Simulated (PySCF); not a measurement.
Work out the structure from these simulated measurements.

Formula: C4H8AlF3O.

- XPS: C1s 291.7 (×2), C1s 293.4 (×2), O1s 540.6, F1s 691.3 (×3), Al1s 1568.2 eV [ΔSCF SCAN, pcX-2 on the ionised atom, pcseg-1 elsewhere, spin-free X2C]
- UV, strongest line: among the 15 lowest singlet transitions: S13 at 9.61 eV (129 nm, f = 0.073) [TDDFT B3LYP/def2-SVPD]
- Rotational structure: rotational constants A, B, C: 2.136, 1.058, 0.962 GHz [PBE0-D3(BJ)/def2-SVP]
- Polarisability: 68.5 au [B3LYP/def2-SVPD]
- UV, first state: lowest singlet excitation: 8.17 eV (152 nm, f = 0.005) [TDDFT B3LYP/def2-SVPD]
- 13C NMR: chemical shifts (computed TMS as zero) by class: 74.2 (2 C), 26.6 (2 C) ppm [GIAO B3LYP/pcSseg-1 (pcSseg-2 on Al)]

Electronic properties: PySCF, gas phase, density fitting. Levels stand in brackets. One conformer (not necessarily the lowest) at the PBE0-D3(BJ)/def2-SVP geometry, without solvent, vibrations or thermal averaging. NMR classes are plain means over equivalent atoms (diastereotopic ones count apart unless rotation or inversion swaps them), as if these changed places fast.

**Question.** Propose a structure and show how it fits.

**Answer.** 4 carbons fall into 2 classes; from least to most shielded: carbon bonded to C, O and 2 H (74.2 ppm, 2 C), carbon bonded to 2 C and 2 H (26.6 ppm, 2 C). The core levels belong to: C1s 291.7 eV, carbon bonded to 2 C and 2 H; C1s 293.4 eV, carbon bonded to C, O and 2 H; O1s 540.6 eV, oxygen bonded to Al and 2 C; F1s 691.3 eV, fluorine bonded to Al; Al1s 1568.2 eV, aluminium bonded to 3 F and O. One atom of each topological class was ionised and stands for its class. The optimised geometry has point group C1 and is an asymmetric top. Structure: `[F][Al]([F])([F])<-[O]1CCCC1` (Al(THF)F3). The assignments are read from this structure; whether some other isomer fits the data as well wasn't checked.

Run times: 4 timed runs behind this (inputs of 17 atoms) needed 69 s to 4.9 min of wall time each, on one thread of Intel Xeon at 2.7 GHz. For example: B3LYP/pcSseg-1 Al:pcSseg-2 NMR shielding, 69 s; TDDFT B3LYP/def2-SVPD, 2.5 min; PBE0-D3(BJ)/def2-SVP geometry optimisation, 4.9 min. The times give a sense of scale, and aren't a controlled comparison. The hosts were shared with other jobs, which can slow a run.
